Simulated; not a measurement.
Dissociation curve of OH (cation, charge +1), singlet (an excited spin state: the ground state is a triplet).

Levels of theory: RHF/cc-pVTZ; RMP2 = MP2 on RHF/cc-pVTZ, frozen core; RCCSD = unnamed code with CCSD on RHF/cc-pVTZ, frozen core; RCCSD(T) = CCSD(T) on RHF/cc-pVTZ, frozen core run with an electronic-structure code; RKS-CAM-B3LYP = restricted CAM-B3LYP/cc-pVTZ; RKS-PBE = restricted PBE/cc-pVTZ run with an electronic-structure code; FCI = full CI/cc-pVTZ, frozen core.

All curves are set to zero at 1.05 Å and compared with full CI in the same basis at 1.05, 1.09, 1.16, 1.22, 1.31, 1.41, 1.54, 1.70, 1.91, 2.15, 2.44, 2.79, 3.32 Å.

Question: Which method stays most parallel to full CI over these points, and which least?

Answer: RCCSD(T) has the smallest spread and RKS-PBE the largest. In order (eV): RCCSD(T) 0.0857, RMP2 0.1475, RCCSD 0.1491, RHF 0.4503, RKS-CAM-B3LYP 0.4712, RKS-PBE 1.0436.

Errors against full CI at some of the points (eV):

```csv
method,1.31 Å,1.54 Å,2.15 Å,2.79 Å,3.32 Å
RCCSD(T),0.006,0.010,0.012,-0.026,-0.072
RMP2,0.027,0.043,0.016,-0.063,-0.102
RCCSD,0.023,0.042,0.051,-0.031,-0.091
RHF,0.178,0.274,0.212,-0.042,-0.151
RKS-CAM-B3LYP,-0.081,-0.143,-0.324,-0.466,-0.471
RKS-PBE,-0.171,-0.303,-0.632,-0.916,-1.044
```

This singlet separates into O(¹D) and H+, so the bonding pair stays on oxygen and the restricted curves show no steep rise above FCI at long range. At the minimum RCCSD lies far from FCI in total energy: the FCI state is ¹Δ, with one electron in each of the two π orbitals, while the restricted methods start from one closed-shell determinant, which mixes ¹Δ with ¹Σ+. Also computed but left out beside FCI, since their determinant holds another spin at the minimum (<S²> over 0.7 above the pure value): UHF, UMP2, UCCSD, UCCSD(T), UKS-CAM-B3LYP, UKS-PBE, UKS-B3LYP/6-31G*, UKS-BP86/6-31G*, UKS-B3LYP/LANL2DZ, UKS-B3LYP/6-311+G**.
